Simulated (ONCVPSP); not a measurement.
**What one change does to a pseudopotential (Pu, ONCV)**

| Item | Value |
| --- | --- |
| Element | plutonium (Pu) |
| Generator | ONCVPSP 4.0.1 |
| Type | optimised norm-conserving Vanderbilt (ONCV) |
| Functional | PBE |
| Relativity | scalar-relativistic |
| Frozen core | [Xe] 4f14 5d10 |
| Valence charge | 16 |
| Reference configuration | 5f5 6s2 6p6 6d1 7s2 |
| Partial waves | 6s+7s: rc 2.25 bohr, ncon 4, nbas 8, qcut 5.8 1/bohr, 2 projectors; 6p: rc 2.85 bohr, ncon 3, nbas 6, qcut 4 1/bohr, 2 projectors, debl 0.6 Ha; 6d: rc 4.00 bohr, ncon 3, nbas 8, qcut 4 1/bohr, 2 projectors, debl 1.8 Ha; 5f: rc 1.85 bohr, ncon 4, nbas 9, qcut 11.2 1/bohr, 1 projector |
| Local potential | polynomial inside 1.65 bohr (lpopt 5, dvloc0 2 Ha) |
| Core correction | Teter function fitted to the true core (icmod 2), fcfact 0.65 |

In the p channel the program set the typed energies aside and used -0.907, 0.250 Ha.

Change: p: debl 4.95.

Cutoffs: the cutoffs (Ha) at which the residual kinetic energy of the hardest occupied pseudo-wave falls to 1 and 0.1 mHa per electron; they do not see the model core or the augmentation charge, which bear on the density cutoff. Errors are all-electron minus pseudo energies relative to the spin-unpolarised reference configuration.

Task: What does the change do?

Result: The potential gets neither clearly harder nor softer (42 Ha and 47 Ha → 42 Ha and 47 Ha); of the 4 tests that both files solve, the error grows in 0 and shrinks in 1 by more than 15 % and 0.3 meV (median size 64.6 → 57.8 meV); the range in which the p phases agree narrows (upper end 2.6 → -0.0); neither file shows a bound ghost.

| quantity | base | changed |
| --- | --- | --- |
| cutoff, loose | 42 Ha | 42 Ha |
| cutoff, tight | 47 Ha | 47 Ha |
| bound ghosts | none | none |
| GHOST(+) flags under 300 eV | d at 19.3 eV, s at 91.7 eV | d at 19.3 eV, s at 91.7 eV, p at 149.5 eV |
| error for 5f6 6s2 6p6 6d0 7s2, meV [ΔE -1.83 eV] | -67 | -60 |
| error for 5f6 6s2 6p6 6d0 7s1, meV [ΔE 4.50 eV] | -65 | -59 |
| error for 5f6 6s2 6p6 6d0 7s0, meV [ΔE 16.22 eV] | -60 | -57 |
| error for 5f6 6s2 6p6 6d0 7s0 7p1, meV [ΔE 8.41 eV] | -64 | +25 |
| s: phases at 2.28 bohr within 0.05 rad from the reference energy up to (Ha; the scan ends near 5) | 3.2 | 3.2 |
| p: phases at 2.90 bohr within 0.05 rad from the reference energy up to (Ha; the scan ends near 5) | 2.6 | -0.0 |
| d: phases at 4.05 bohr within 0.05 rad from the reference energy up to (Ha; the scan ends near 5) | 0.4 | 0.4 |
| f: phases at 1.87 bohr within 0.05 rad from the reference energy up to (Ha; the scan ends near 5) | 1.3 | 1.3 |
| rms error of d²Exc/dni dnj with the model core, mHa | 1.12 | 1.12 |

The phases are scanned on a grid, which can step over a narrow ghost, so a range of agreement may be shorter than given.

Timing: two timed runs behind this took 6.4 s of wall time each, on one thread (processor not recorded).
